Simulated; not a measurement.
Isoelectronic series with 15 electrons, each ion in its NIST ground configuration. All-electron calculation, Dirac Kohn-Sham, PBE, spin-unpolarised, spherical densities, finite nucleus; open shells fill j = l - 1/2 first; Fermi nuclear charge, rms radius of each element as measured or else 0.836 A^(1/3) + 0.57 fm. Program: a radial shooting solver on a logarithmic mesh with Libxc functionals. Total energies (hartree) and orbital eigenvalues (hartree) (* marks an orbital that is empty in some or all of the ions):

ion    configuration  E (hartree)     4s1/2*     3d5/2*     3d3/2*      3p3/2      3p1/2
Sm47+   [Ne] 3s2 3p3   -8309.6636  -81.90545  -136.0998  -137.4972  -144.2565  -150.0688
Yb55+   [Ne] 3s2 3p3  -10872.2284  -111.6495  -183.9348  -186.3913  -194.2808  -204.5718
Pt63+   [Ne] 3s2 3p3  -13861.4785  -146.7778  -238.9809  -243.0166  -252.0732  -269.3221
Rn71+   [Ne] 3s2 3p3  -17329.1891  -187.8304  -301.2768  -307.5680  -317.8337  -345.6000
Pu79+   [Ne] 3s2 3p3  -21347.4400  -235.5422  -370.8643  -380.2698  -391.7909  -435.1969
No87+   [Ne] 3s2 3p3  -26020.5507  -290.9450  -447.7860  -461.3753  -474.2002  -540.7195
Ds95+   [Ne] 3s2 3p3  -31497.9896  -355.4677  -532.0839  -551.1684  -565.3451  -666.1405

Run times: 7 timed runs behind this took 0.05 s of wall time each, on one thread (processor not recorded).
